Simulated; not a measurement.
Question: The mean radii <r> (bohr) of the occupied orbitals of an atom or ion are listed with their occupations. Calculated with a radial shooting solver on a logarithmic mesh with Libxc functionals: scalar-relativistic Kohn-Sham, r2SCAN, spin-polarised, spherical densities, finite nucleus; meta-GGA in the generalised Kohn-Sham scheme; Fermi nuclear charge, rms radius of each element as measured or else 0.836 A^(1/3) + 0.57 fm.

orbital  occ.      <r>
1s up       1  0.01200
1s down     1  0.01200
2s up       1  0.05002
2s down     1  0.04999
2p up       3  0.04771
2p down     3  0.04768
3s up       1   0.1244
3s down     1   0.1245
3p up       3   0.1282
3p down     3   0.1283
3d up       2   0.1154

Name the element and its charge. Open shells, if any, are filled with parallel spins first.

Answer: Z = 100, fermium, charge +80: Fm80+ in [Ar] 3d2. The 1s radius gives Z: for a bare nucleus <r> = (2 gamma + 1)/(2Z) with gamma = sqrt(1 - (Z/c)^2), 0.01184 bohr for Z = 100, and screening makes it slightly larger (0.01200 here). The occupations add up to 20, and the charge is Z minus that.

Timing: the run behind this needed 0.12 s on one thread (processor not recorded).
